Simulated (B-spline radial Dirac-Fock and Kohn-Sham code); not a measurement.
# Subshell photoionisation cross sections of Es⁷⁺ against photon energy

System: the Es⁷⁺ ion in the configuration [Rn] 5f6.

The run's input, task.json:

```json
{"items": [{
  "Z": 99,
  "q": 7,
  "cfg": [[1, 0, 2], [2, 0, 2], [2, 1, 6], [3, 0, 2], [3, 1, 6], [3, 2, 10], [4, 0, 2], [4, 1, 6], [4, 2, 10], [4, 3, 14], [5, 0, 2], [5, 1, 6], [5, 2, 10], [5, 3, 6], [6, 0, 2], [6, 1, 6]],
  "A": 252,
  "rrms": 5.8505,
  "do": ["binding", "quiet", "photo", "scan"],
  "hv": [55.9, 56.9, 59.4, 87.1, 308.0, 634.0, 784.0, 1470.0, 1850.0, 2550.0, 3660.0, 10600.0, 16200.0, 18500.0, 19000.0, 45300.0, 47500.0, 54400.0, 56600.0, 77200.0, 89300.0, 114000.0, 152000.0]
}]}
```

Command: `python xray_run.py task.json out`

The computed values come from a radial B-spline solver: Dirac-Hartree-Slater photoionisation with all multipoles and Dirac-Fock thresholds. Values are in kb; a dash marks an energy below the computed threshold.

```csv
hν (eV),4p1/2,4f5/2,5d3/2,5d5/2,5f7/2
308,–,–,120,180,86.0
634,–,–,94.2,162,127
784,–,1530,85.3,141,97.4
1470,–,450,44.1,66.2,28.8
1850,15.9,245,31.2,45.7,16.3
2550,14.1,96.2,18.0,25.6,6.79
3660,10.5,30.6,8.84,12.1,2.28
10600,2.23,0.638,0.649,0.807,0.0525
16200,0.997,0.115,0.188,0.225,0.00956
18500,0.761,0.0660,0.125,0.147,0.00550
19000,0.720,0.0590,0.115,0.135,0.00492
45300,0.101,0.00136,0.00656,0.00694,0.000111
47500,0.0904,0.00110,0.00556,0.00585,9.01e-05
54400,0.0648,0.000600,0.00346,0.00358,4.89e-05
56600,0.0587,0.000503,0.00301,0.00310,4.09e-05
77200,0.0268,0.000126,0.00100,0.000988,1.01e-05
89300,0.0184,6.60e-05,0.000595,0.000576,5.23e-06
114000,0.00972,2.25e-05,0.000248,0.000232,1.75e-06
152000,0.00454,6.42e-06,8.88e-05,8.02e-05,4.93e-07
```

At 152000 eV the multipoles beyond E1 give 36.2 % of 4p1/2, 81.5 % of 4f5/2, 63.3 % of 5d3/2, 65.9 % of 5d5/2, 80.3 % of 5f7/2.

Run: 12 s of CPU time on 1 thread of Neoverse-N1 (shared host), peak memory 0.44 GiB.
